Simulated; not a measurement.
Frontier orbitals of CH₆Al₂Si.

Z-matrix (Å, degrees):
```
Al
C 1 2.114
Al 1 2.576 2 45.5
Si 1 2.321 2 50.0 3 122.5
H 1 1.810 2 85.6 3 12.2
H 1 1.579 2 137.2 3 -97.2
H 2 1.089 1 136.9 3 124.0
H 3 1.572 1 151.9 2 -150.7
H 4 1.488 1 116.0 2 100.1
H 4 1.489 1 132.5 2 -101.9
```

The species carries charge 0 and has multiplicity 1. The bonds changed during the relaxation, so this is another structure than the one it started from. The geometry is a stationary point of PBE0-D4/def2-TZVP. Basis def2-TZVPP, the Gaussian-basis code of the program.

Orbital energies of one run (eV). Highest occupied ones, from the top: -5.14, -6.29, -7.21, -7.91, -8.41, -9.05, -9.66, -11.70, -12.17, -16.45, -68.63, -68.72, -68.79, -69.13. Empty: -2.43, -1.65, -1.16, -0.66, 0.04, 0.12.

(1) Which functional gave them?
A. ωB97M-V
B. r2SCANh
C. PBE
D. BHLYP

Answers

(1) C. HOMO energies: PBE -5.14, ωB97M-V -7.95, r2SCANh -5.62, BHLYP -6.77 eV.

Wall-clock times of runs on this molecule (10 atoms): PBE0-D4/def2-TZVPP single point, 5.5 s; PBE0-D4/def2-TZVP vibrational analysis, 3.6 min. They ran on 2 threads of Arm Neoverse V1. The hosts were shared with other jobs. The program was a development build.
